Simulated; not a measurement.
Results of a calculation; reference values are marked as such.
Polarisability of neutral californium, [Rn] 5f10 7s2, at imaginary frequency. Code: a radial shooting solver on a logarithmic mesh with Libxc functionals. Model: non-relativistic Kohn-Sham, LB94 model potential, spin-unpolarised, spherical densities, point nucleus; relativity is left out, which matters for an element this heavy. Response by self-consistent Sternheimer equations with the Hartree and adiabatic LDA kernel.

w (hartree)  alpha1(iw) (bohr^3)
0.00266                    176.9
0.0143                     174.2
0.0360                     160.4
0.0697                     128.2
0.118                      86.29
0.186                      51.96
0.280                      30.67
0.413                      18.79
0.605                      12.06
0.892                      7.852
1.35                       4.924
2.12                       2.827
3.59                       1.402
6.94                      0.5319
17.5                      0.1192

Static values: alpha1 = 177.0 bohr^3 (26.23 angstrom^3; uncoupled 332.8). C6 = 2833, triple-dipole C9 = 358900 atomic units. One-pole (London) frequency 4 C6 / (3 alpha1^2) = 0.121 hartree, against 0.220 for minus the highest occupied eigenvalue. Recommended static value: 122 bohr^3 (Schwerdtfeger and Nagle, 2023 table).

Beside tabulated values, note that spin-unpolarised runs miss the spin-polarisation part of the exchange energy of open shells.

The run behind this took 1.3 s of wall time on one thread (processor not recorded).
